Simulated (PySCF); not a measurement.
Ranking problems on computed properties.

Species are written as SMILES; each is one conformer at its optimised geometry, gas phase, non-relativistic unless stated; the electronic structure was computed with PySCF and density fitting.

Dipoles, sizes and rotational constants follow the conformer. The torsions of the flexible species, by atom-mapped SMILES:
- `[CH:1]#[C:2][CH2:3][CH2:4][Si:5]([PH2:6])[PH2:7]`: C2–C3–C4–Si5 -59°, C3–C4–Si5–P6 -158°, H–P6–Si5–C4 -169°, H–P6–Si5–C4 -76°, H–P7–Si5–C4 178°, H–P7–Si5–C4 85°
- `[CH2:1][O:2][C:3]([CH3:4])=[O:5]`: C1–O2–C3–C4 180°
- `[CH2:1][O:2][C:3]1=[CH:4][O:5][CH:6]=[CH:7][O:8]1`: C1–O2–C3–C4 180°
- `[CH2:1][C@:2]([CH3:3])([CH2:4][F:5])[SiH2:6][SiH3:7]`: C1–C2–C4–F5 -60°, C1–C2–Si6–Si7 56°
- `[CH:1]#[C:2][CH:3][CH2:4][SiH:5]([PH2:6])[PH2:7]`: C2–C3–C4–Si5 -94°, C3–C4–Si5–P6 -170°, H–P6–Si5–C4 -162°, H–P6–Si5–C4 -69°, H–P7–Si5–C4 92°, H–P7–Si5–C4 -175°
- `[CH2:1][C:2](=[O:3])[O:4][CH3:5]`: C1–C2–O4–C5 180°
- `[CH2:1]=[CH:2]/[CH:3]=[CH:4]\[Si@@H:5]([PH:6])[PH2:7]`: C1–C2–C3–C4 180°, C3–C4–Si5–P6 54°, H–P6–Si5–C4 32°, H–P7–Si5–C4 179°, H–P7–Si5–C4 -88°

The conformers of `O=S1(=O)C=[C]C[C@@H]1CF` [doublet state] aren't listed.

Question: Rank by smallest rotational constant, lowest first (GFN2-xTB).
A. `CC(O[CH2])=O` [radical]
B. `C(CC[Si](P)P)#C` [radical]
C. `C#C[CH]C[SiH](P)P` [radical]
D. `[CH2]C(=O)OC` [radical]
E. `[CH2]OC1=COC=CO1` [radical]
F. `FC[C@@](C)([CH2])[SiH2][SiH3]` [radical]

Answer: C (0.614 GHz), B (0.705 GHz), F (1.030 GHz), E (1.273 GHz), A (3.172 GHz), D (3.226 GHz).

Question: Rank by isotropic g value, highest first (unrestricted B3LYP/pcH-1, mean-field spin–orbit at GFN2-xTB geometries).
A. `[CH2][C@](C)(CF)[SiH2][SiH3]` [radical]
B. `O=S1(=O)C=[C]C[C@@H]1CF` [radical]
C. `[CH2]C(=O)OC` [radical]
D. `P[Si](CCC#C)P` [radical]
E. `[CH2]OC1=COC=CO1` [radical]
F. `C(/[Si@@H]([PH])P)=C/C=C` [radical]

Answer: F (2.00992), D (2.00428), C (2.00388), E (2.00313), A (2.00252), B (2.00221).

Question: Give the two extremes of that set as shifts from the free-electron value 2.002319.

Answer: `O=S1(=O)C=[C]C[C@@H]1CF` [doublet state]: -100 ppm; `C=C/C=C\[Si@@H]([PH])P` [doublet state]: +7610 ppm.

Timing: 8 timed runs behind this (inputs of 10 to 19 atoms) took 18 s to 2.5 min of wall time each (median 99 s), on one thread of Arm Neoverse V1 or Arm Neoverse V2. The hosts were shared, so the times are rough.
